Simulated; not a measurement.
CH₇AlOSSi, SMILES `C[S][Al]([OH])[SiH3]`, relaxed with RKS PBE-D4/def2-SVP from a rough embedded geometry. The force threshold is 0.03 eV/Å; the program also tests the step.

The species carries charge 0 and has multiplicity 1.

Start:

```xyz
12

C    -1.333    1.869   -0.321
S    -0.718    0.999   -1.715
Al   -0.091   -0.824   -0.524
O    -1.205   -2.293   -0.340
Si    2.081   -0.929    0.429
H    -2.187    1.290    0.217
H    -1.737    2.844   -0.592
H    -0.520    2.005    0.480
H    -1.774   -2.047    0.506
H     2.207   -2.228    1.132
H     2.194    0.174    1.365
H     3.083   -0.861   -0.637
```

| step | energy (eV) | largest force (eV/Å) | largest move (Å) |
| --- | --- | --- | --- |
| 1 | -28482.9010 | 3.056 | 0.000 |
| 2 | -28483.3435 | 1.364 | 0.189 |
| 3 | -28483.5216 | 0.799 | 0.200 |
| 4 | -28483.5704 | 1.993 | 0.195 |
| 5 | -28483.6283 | 1.957 | 0.195 |
| 6 | -28483.7237 | 0.689 | 0.200 |
| 7 | -28483.7588 | 0.251 | 0.200 |
| 8 | -28483.7928 | 0.174 | 0.200 |
| 9 | -28483.8149 | 0.225 | 0.137 |
| 10 | -28483.8255 | 0.869 | 0.199 |
| 11 | -28483.8737 | 0.207 | 0.200 |
| 13 | -28483.9089 | 0.457 | 0.171 |
| 15 | -28483.9427 | 0.230 | 0.051 |
| 17 | -28483.9520 | 0.330 | 0.107 |
| 19 | -28483.9618 | 0.057 | 0.043 |
| 21 | -28483.9624 | 0.027 | 0.028 |
| 23 | -28483.9628 | 0.067 | 0.029 |
| 25 | -28483.9633 | 0.069 | 0.038 |
| 27 | -28483.9640 | 0.061 | 0.041 |
| 29 | -28483.9647 | 0.091 | 0.027 |
| 31 | -28483.9661 | 0.039 | 0.102 |
| 33 | -28483.9669 | 0.039 | 0.008 |
| 35 | -28483.9678 | 0.019 | 0.071 |

End:

```xyz
12

C    -0.969    1.982   -0.250
S    -1.976    0.476   -0.596
Al   -0.518   -1.124   -0.198
O    -0.972   -2.766   -0.432
Si    1.764   -0.681    0.566
H    -1.527    2.621    0.461
H    -0.810    2.539   -1.193
H     0.018    1.740    0.193
H    -1.836   -3.071   -0.750
H     2.477   -1.952    0.949
H     1.776    0.237    1.765
H     2.574   -0.001   -0.512
```

Hardware: 4 threads of an Arm Neoverse V2 on a shared host. Wall time 47 s, peak host memory 0.17 GiB.
